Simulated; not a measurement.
Task: All-electron atom: No XXI in [Hg] 5f2. All-electron calculation, non-relativistic Kohn-Sham, LDA (Slater exchange, Perdew-Wang correlation), spin-unpolarised, spherical densities, point nucleus; relativity is left out, which matters for an element this heavy. Program: a radial shooting solver on a logarithmic mesh with Libxc functionals. Some entries of the table are withheld. Estimate them.

orbital,occ.,eigenvalue (eV),<1/r> (bohr^-1)
1s,2,(1),101.4
2s,2,-22497.05,24.15
2p,6,-21860.25,24.21
3s,2,-6204.900,9.602
3p,6,-5885.564,9.576
3d,10,(2),9.540
4s,2,-1977.982,(3)
4p,6,-1824.950,4.382
4d,10,-1537.769,4.251
4f,14,-1136.396,4.057
5s,2,-766.2051,2.209
5p,6,-700.7004,2.137
5d,10,-582.0649,1.986
5f,2,-430.8597,1.732
6s,2,-389.6117,1.210

Result: 
(1) 1s eigenvalue (eV): -124862.0
(2) 3d eigenvalue (eV): -5286.875
(3) 4s <1/r> (bohr^-1): 4.449

The run behind this took 0.12 s of wall time on one thread (processor not recorded).
